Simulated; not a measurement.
Reactions of C₃H₇FGe (`CC(F)=[CH][GeH3]`).

Program: an electronic-structure code. Geometries: PBE0-D4/def2-TZVP. ΔE: electronic, gas phase. CCSD(T)/CBS adds triple-zeta CCSD(T) − MP2 to the extrapolated MP2 energy (def2 sets, frozen cores). This one scheme is used for every species. Double bonds are as drawn, so ΔE can hold a change between cis and trans. Functionals use def2-TZVPP. Elements past krypton have def2 core potentials. For As, Br, Ge, Sn outer-core shells are correlated without core-valence functions, which leaves a few kJ/mol of doubt a bond. Scalar relativity is left out up to krypton. Each species was taken in one conformer, which may not be the lowest.

```csv
reaction,MP2/CBS(def2) (kcal/mol),ωB97X-V (kcal/mol)
`C/C(F)=[CH]/[GeH3]` + H₂O → `O/C(F)=[CH]\[GeH3]` + CH₄,5.7,1.9
`C/C(F)=[CH]/[GeH3]` + `O[AsH2]` → `O[AsH][GeH3]` + `C=C(C)F`,-8.9,-9.1
`C/C(F)=[CH]/[GeH3]` + HBr → `C/C(F)=C/Br` + GeH₄,13.5,12.2
`C/C(F)=[CH]/[GeH3]` → `C=[C](F)[GeH2][CH3]`,0.2,1.3
`C/C(F)=[CH]/[GeH3]` + `C[O][Sn][OH]` → `C[O][Sn][O]C` + `F/C=[CH]/[GeH3]`,22.7,20.8
`C/C(F)=[CH]/[GeH3]` → `C[C]1(F)[CH2][GeH2]1`,14.7,18.2
`C/C(F)=[CH]/[GeH3]` + `C=C[SiH2]S` → `C=C[SiH2][S][GeH3]` + `C=C(C)F`,-14.8,-13.8
`C/C(F)=[CH]/[GeH3]` + H₂ → `C=C(C)F` + GeH₄,-4.1,-7.3
`C/C(F)=[CH]/[GeH3]` → `C[CH](C)[Ge][F]`,-35.6,-31.4
`C/C(F)=[CH]/[GeH3]` + `C[O][Ge][OH]` → `C[O][Ge][O]C` + `F/C=[CH]/[GeH3]`,21.1,19.0
```

Problem. Give the CCSD(T)/CBS values in the same order. (Estimate.)

Solution. The program gave: 5.2, -9.2, 13.4, 0.2, 21.3, 16.8, -14.0, -6.1, -33.8, 19.6 kcal/mol.

Largest T1 diagnostic: 0.017, for `C[O][Sn][OH]`.

Wall-clock times of runs on species here (2 to 13 atoms): PBE0-D4/def2-TZVPP single point (21 runs), 0.05 to 5.5 s each on 2 to 4 threads, plus one NVIDIA H100 GPU for one of the runs; PBE0-D4/def2-TZVP vibrational analysis (17 runs), 0.15 s to 4.5 min each on 2 to 4 threads, plus one NVIDIA H100 GPU for one of the runs. They ran on various AMD EPYC, Arm Neoverse and Intel Xeon processors (where recorded). Some hosts and some GPUs were shared, so the times are rough. The program was a development build.
